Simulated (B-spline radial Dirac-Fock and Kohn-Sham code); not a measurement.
## Binding energies of Es in different valence configurations

Calculated with an atomic code on a B-spline grid, using Dirac-Fock (average of configuration) total-energy differences with a finite nucleus, the Breit interaction including its frequency dependence, and self-energy and vacuum-polarisation corrections. No correlation.

Reference: the tabulated ground configuration [Rn] 5f11 7s2, with 3d3/2 4623.4 eV, 4s 1893.0 eV, 4p3/2 1344.4 eV, 4d5/2 974.4 eV, 5p3/2 272.9 eV, 6p1/2 39.91 eV, Kα1 118009.8 eV, Kβ1 133123.3 eV, Lα1 16012.1 eV, Lβ2 19412.8 eV.

Shifts from the reference in eV.

| configuration | average energy | 3d3/2 | 4s | 4p3/2 | 4d5/2 | 5p3/2 | 6p1/2 | Kα1 | Kβ1 | Lα1 | Lβ2 |
| --- | --- | --- | --- | --- | --- | --- | --- | --- | --- | --- | --- |
| [Rn] 5f11 7s1 7p1 | +2.19 | +1.62 | +1.60 | +1.63 | +1.62 | +1.62 | +1.62 | -0.01 | -0.01 | 0.00 | 0.00 |
| [Rn] 5f12 7s1 | +3.87 | -7.30 | -7.40 | -7.36 | -7.33 | -7.07 | -4.89 | +0.38 | +0.70 | +0.29 | +0.29 |
| [Rn] 5f13 | +11.68 | -12.98 | -13.17 | -13.12 | -13.08 | -12.72 | -8.93 | +0.69 | +1.26 | +0.52 | +0.56 |
| [Rn] 5f9 6d2 7s2 | +10.35 | +13.26 | +13.35 | +13.27 | +13.25 | +12.18 | +7.19 | -0.79 | -1.65 | -0.78 | -0.71 |
| [Rn] 5f10 6d1 7s2 | +3.25 | +6.55 | +6.61 | +6.57 | +6.56 | +6.10 | +3.70 | -0.38 | -0.78 | -0.37 | -0.35 |
| [Rn] 5f10 7s2 7p1 | +3.61 | +9.66 | +9.72 | +9.68 | +9.65 | +9.22 | +6.59 | -0.46 | -0.84 | -0.34 | -0.30 |
| [Rn] 5f11 6d2 | +6.12 | -1.61 | -1.64 | -1.61 | -1.59 | -1.68 | -1.50 | +0.13 | +0.09 | -0.04 | -0.06 |
| [Rn] 5f11 6d1 7s1 | +2.84 | -0.99 | -1.02 | -1.00 | -0.98 | -1.03 | -0.92 | +0.06 | +0.03 | -0.02 | -0.03 |
